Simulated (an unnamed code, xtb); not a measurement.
# CH2Cl2Si: which of two structures lies lower

Structure a: `C=[Si](Cl)Cl`, a singlet. Structure b: a singlet given by its coordinates. Both are isolated molecules in the gas phase, relaxed with B3LYP/6-31G*.

a (Å):

```xyz
6

C    -3.2720    0.6145   -1.3581
Cl   -1.5958    0.1689    1.4675
Cl   -0.5477   -1.2748   -1.3972
Si   -1.9654   -0.0787   -0.5308
H    -3.4158    0.4466   -2.4201
H    -3.9926    1.2411   -0.8435
```

b (Å):

```yaml
atoms:
  - { symbol: C, position_ang: [-0.4170, 0.6762, 0.6491] }
  - { symbol: Cl, position_ang: [0.3788, 2.3363, 0.8287] }
  - { symbol: Cl, position_ang: [2.1866, -0.7688, -0.1174] }
  - { symbol: Si, position_ang: [0.6071, 0.3707, -0.9706] }
  - { symbol: H, position_ang: [-0.1976, 0.1041, 1.5509] }
  - { symbol: H, position_ang: [-1.4881, 0.8515, 0.5347] }
```

Close contacts (Å): C1–Cl2 1.85, C1–Si4 1.94, Cl2–Si4 2.67, Cl3–Si4 2.13, C1–H5 1.09, C1–H6 1.09.

Task: Estimate which is lower in electronic energy at CCSD(T)/def2-TZVP, and by roughly how much.

Result: The CCSD(T)/def2-TZVP calculation puts structure a lower, by 1.056 eV.

The same difference at several levels:

| level | geometry | E(b) − E(a) (eV) | departure from the last row (eV) | job, with rough time for the two |
| --- | --- | --- | --- | --- |
| GFN2-xTB | GFN2-xTB | +0.930 | −0.126 | optimisation |
| HF/STO-3G | GFN2-xTB | −0.842 | −1.898 | single point, 0.34 s |
| r2SCAN-D4/def2-SVP | GFN2-xTB | +1.141 | +0.085 | single point, 4.5 s |
| B3LYP/6-31G* | B3LYP/6-31G* | +0.770 | −0.285 | optimisation, 38 s |
| HF/def2-TZVP | B3LYP/6-31G* | +1.027 | −0.029 | part of the CCSD(T) run |
| MP2/def2-TZVP | B3LYP/6-31G* | +1.193 | +0.137 | part of the CCSD(T) run |
| CCSD(T)/def2-TZVP | B3LYP/6-31G* | +1.056 |  | single point, 77 s |

HF/STO-3G puts the two in the other order. The largest departure from CCSD(T)/def2-TZVP is that of HF/STO-3G, 1.898 eV.

With harmonic frequencies from B3LYP/6-31G* (ideal gas, rigid rotor, one conformer each, 298.15 K, 1 atm): the zero-point term adds +0.034 eV; ΔH is +1.088 and ΔG +1.062 eV.

The correlated steps freeze 16 core orbitals. Mirror images aren't counted in ΔG. Run with the unnamed code, xtb 6.7.1; the last row on 1 thread of Arm Neoverse V2 on a shared host.

Wall time of the runs with 6 atoms in the input: unnamed code (10 runs), 0.16 to 70 s each. They ran on one thread of Arm Neoverse V2. Each time covers all that its run computed. The machines were shared, so the times are rough. The unnamed code was a development build.
